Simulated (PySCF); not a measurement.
BH2Br, SMILES BrB. Atoms are numbered in the order given.

```xyz
4

B      0.0000     0.0000     1.5596
H      0.0000     1.0471     2.1111
H      0.0000    -1.0471     2.1111
Br     0.0000     0.0000    -0.3434
```
Charge 0, spin multiplicity 1.

Geometry optimised at B3LYP-D3(BJ)/def2-TZVP.

Method: PBE0/def2-TZVPD run with PySCF.

Mulliken values depend strongly on the basis, most of all with diffuse functions as here. ESP charges are fitted to the potential on shells at 1.4 to 2.0 van der Waals radii. Atomic charges (e):

```json
[
 {"atom": "B1", "meta-Löwdin": "___", "ESP fit": "0.16", "IAO": "-0.07", "Mulliken": "0.04"},
 {"atom": "H2", "meta-Löwdin": "___", "ESP fit": "-0.03", "IAO": "0.03", "Mulliken": "0.06"},
 {"atom": "H3", "meta-Löwdin": "___", "ESP fit": "-0.03", "IAO": "0.03", "Mulliken": "0.06"},
 {"atom": "Br4", "meta-Löwdin": "___", "ESP fit": "-0.10", "IAO": "0.01", "Mulliken": "-0.16"}
]
```

Task: Complete the blanks. (The exact figures need the calculation; the answer reports its results.)

Result: 
- B1, meta-Löwdin: -0.04
- H2, meta-Löwdin: 0.03
- H3, meta-Löwdin: 0.03
- Br4, meta-Löwdin: -0.03
